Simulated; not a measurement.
A set of 12 reactions (ligand exchange), with CCSD(T)/CBS values in kJ/mol:

| reaction | ΔE |
| --- | --- |
| `CN[SiH](N)O` + `N[SiH](O)Cl` → `N[Si@H](Cl)O[Si@@H](N)O` + CH₃NH₂ | -64.1 |
| `[F][GeH2][CH2][SiH3]` + NH₃ → `[NH2][GeH2][CH2][SiH3]` + H–F | 57.1 |
| `C#C[SiH2][AlH2]` + NH₃ → `N[SiH2][AlH2]` + `C#C` | 3.9 |
| `[OH][GaH][CH2][SiH3]` + H₂Se → `[OH][GaH][SeH]` + `C[SiH3]` | -103.3 |
| `O[SiH2]N[SiH3]` + HCl → `[SiH3]N[SiH2]Cl` + H₂O | -5.6 |
| `[Cl][Ti]([Cl])([Cl])[Cl]` + HI → `[Cl][Ti]([Cl])([Cl])[I]` + HCl | -0.5 |
| `[CH3][Sc]([OH])[OH]` + HCl → `[OH][Sc]([OH])[Cl]` + CH₄ | -246.1 |
| `[SiH3]P` + `OC[TeH]` → `[SiH3]OC[TeH]` + PH₃ | -65.7 |
| `[NH2][Ga]([NH2])[OH]` + HBr → `[NH2][Ga]([NH2])[Br]` + H₂O | -82.3 |
| `[SiH3]CCSS` + `OC[SiH2]O` → `OC[SiH2]O[SiH3]` + `CCSS` | -119.3 |
| `[OH][GeH2][SiH2][SiH3]` + `O[SiH](O)O` → `[OH][GeH2][O][SiH](O)O` + `[SiH3][SiH3]` | -49.2 |
| `B[SiH2][SiH2]CF` + `SBS` → `BSBS` + `FC[SiH2][SiH3]` | -82.3 |

Gas-phase electronic energies from the program, PBE0-D4/def2-TZVP geometries. CBS: MP2 limit from def2 TZ/QZ plus the TZ coupled-cluster correction, frozen cores. This one scheme is used for every species. Functionals use def2-TZVPP. B3LYP here is the variant with VWN-RPA as its local correlation; programs differ in this. def2 core potentials past Kr. For Br, Ga, Ge, I, Sc, Se, Te, Ti outer-core shells are correlated without core-valence functions, which leaves a few kJ/mol of doubt a bond. Scalar relativity is left out up to krypton. Each species was taken in one conformer, which may not be the lowest. Close contacts that the SMILES don't draw, and that count in the energies: F···B 1.84 Å in `B[SiH2][SiH2]CF`.

Task: Give the mean, mean absolute and largest difference (level minus CCSD(T)/CBS, kJ/mol) for: PBE-D4, r2SCAN-D4, B3LYP-D4, ωB97X-V, PBE, B3LYP, SCS-MP2/def2-TZVPP, CCSD/def2-TZVPP, CCSD(T)/def2-TZVPP, HF/def2-QZVPP, MP2/def2-QZVPP, SCS-MP2/def2-QZVPP, HF/CBS(def2), MP2/CBS(def2). (An estimate is asked.)

Result: The calculation gave: 
| level | mean | mean absolute | largest |
| --- | --- | --- | --- |
| PBE-D4 | 7.1 | 8.6 | 19.1 |
| r2SCAN-D4 | 2.4 | 5.7 | -11.9 |
| B3LYP-D4 | 0.0 | 3.7 | 9.3 |
| ωB97X-V | 1.6 | 4.3 | 14.4 |
| PBE | 7.8 | 9.6 | 22.4 |
| B3LYP | 1.1 | 6.8 | 17.0 |
| SCS-MP2/def2-TZVPP | -3.3 | 5.6 | -12.3 |
| CCSD/def2-TZVPP | -0.5 | 4.0 | 9.8 |
| CCSD(T)/def2-TZVPP | 0.3 | 2.1 | 5.5 |
| HF/def2-QZVPP | -10.3 | 19.1 | -34.8 |
| MP2/def2-QZVPP | -3.3 | 3.9 | -15.1 |
| SCS-MP2/def2-QZVPP | -3.5 | 5.1 | -10.3 |
| HF/CBS(def2) | -10.3 | 19.2 | -35.1 |
| MP2/CBS(def2) | -3.4 | 4.0 | -16.3 |

The largest T1 diagnostic in the set is 0.025, for `[Cl][Ti]([Cl])([Cl])[Cl]` (customary mark 0.02).

CCSD(T)/CBS is a level of theory with its own doubt, and the functionals carry their triple-zeta basis error, so these figures describe this set and don't rank the functionals.

Wall times of runs on species here (2 to 14 atoms): PBE-D4/def2-TZVPP single point (44 runs), 0.2 to 7.5 s each on 2 to 4 threads, plus one NVIDIA H100 GPU for 2 of the runs; B3LYP-D4/def2-TZVPP single point (44 runs), 0.25 to 10 s each on 2 to 4 threads, plus one NVIDIA H100 GPU for 2 of the runs; CCSD(T)/def2-QZVPP single point (11 runs), 0.75 to 16 s each on 2 threads, plus one NVIDIA H100 GPU for one of the runs; wB97X-V/def2-TZVPP single point (44 runs), 0.4 to 17 s each on 2 to 4 threads, plus one NVIDIA H100 GPU for 2 of the runs; PBE0-D4/def2-TZVP relaxation (44 runs), 0.65 s to 3.1 min each on 2 to 4 threads, plus one NVIDIA H100 GPU for 2 of the runs; PBE0-D4/def2-TZVP vibrational analysis (32 runs), 0.8 s to 4.1 min each on 2 to 4 threads. They ran on various AMD EPYC, Arm Neoverse and Intel Xeon processors (where recorded). Some hosts and some GPUs were shared with other jobs. The program was a development build.
